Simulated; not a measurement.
Reactions of ClGaH5NOSi, SMILES `[NH2][Ga]([Cl])[O][SiH3]`.

Isolated molecules relaxed with PBE0-D4/def2-TZVP; ΔE leaves out vibrations. CCSD(T)/CBS is the MP2 limit (def2-TZVPP, def2-QZVPP) plus CCSD(T) − MP2 in def2-TZVPP, frozen cores. This one scheme is used for every species, atoms too. DFT in def2-TZVPP. Open shells (•) are unrestricted, without spin–orbit coupling. Spin–orbit coupling would lower the free atoms: a little for Cl, O, Si; clearly for Ga. For Br, Ga outer-core shells are correlated without core-valence functions, so the limit isn't a true one: a few kJ/mol of doubt a bond, and 10 to 20 or more in all where bonds break to atoms. Scalar relativity is left out up to krypton. Each species was taken in one conformer, which may not be the lowest.

```csv
reaction,CCSD/CBS(def2) (kcal/mol),r2SCAN-D4 (kcal/mol),CCSD(T)/CBS(def2) (kcal/mol)
`[NH2][Ga]([Cl])[O][SiH3]` → Cl• + Ga• + 5 H• + N• + O• + Si•,776.1,782.2,788.0
`[NH2][Ga]([Cl])[O][SiH3]` + HBr → `[NH2][Ga]([Cl])[Br]` + `O[SiH3]`,-12.9,-13.4,-12.7
`[NH2][Ga]([Cl])[O][SiH3]` + H₂O → `[OH][Ga]([Cl])[O][SiH3]` + NH₃,-1.6,-3.6,-1.7
`[NH2][Ga]([Cl])[O][SiH3]` + H–F → `[NH2][Ga]([F])[O][SiH3]` + HCl,9.1,7.8,9.3
`[NH2][Ga]([Cl])[O][SiH3]` + `COB(Cl)Cl` → `C[O][Ga]([NH2])[Cl]` + `[SiH3]OB(Cl)Cl`,5.4,5.1,5.3
`[NH2][Ga]([Cl])[O][SiH3]` + H₂S → `[NH2][Ga]([SH])[Cl]` + `O[SiH3]`,-3.7,-5.0,-4.0
`[NH2][Ga]([Cl])[O][SiH3]` + HCl → `[SiH3][O][Ga]([Cl])[Cl]` + NH₃,-15.1,-16.8,-15.1
`[NH2][Ga]([Cl])[O][SiH3]` + NH₃ → `[NH2][Ga]([NH2])[Cl]` + `O[SiH3]`,8.5,9.2,8.6
`[NH2][Ga]([Cl])[O][SiH3]` → Cl• + `[NH2][Ga][O][SiH3]`•,107.1,104.3,108.9
`[NH2][Ga]([Cl])[O][SiH3]` + HCl → `[NH2][Ga]([Cl])[Cl]` + `O[SiH3]`,-9.9,-11.0,-9.8
```

Largest T1 diagnostic: 0.016, for `[NH2][Ga][O][SiH3]`•.

Wall times of runs on species here (2 to 10 atoms): PBE0-D4/def2-TZVPP single point (19 runs), 0.15 to 10 s each on 2 to 4 threads; PBE0-D4/def2-TZVP vibrational analysis (17 runs), 0.8 s to 3.8 min each on 2 to 4 threads, plus one NVIDIA H100 GPU for one of the runs. They ran on various AMD EPYC and Arm Neoverse processors (where recorded). Some hosts and some GPUs were shared with other jobs. The program was a development build.
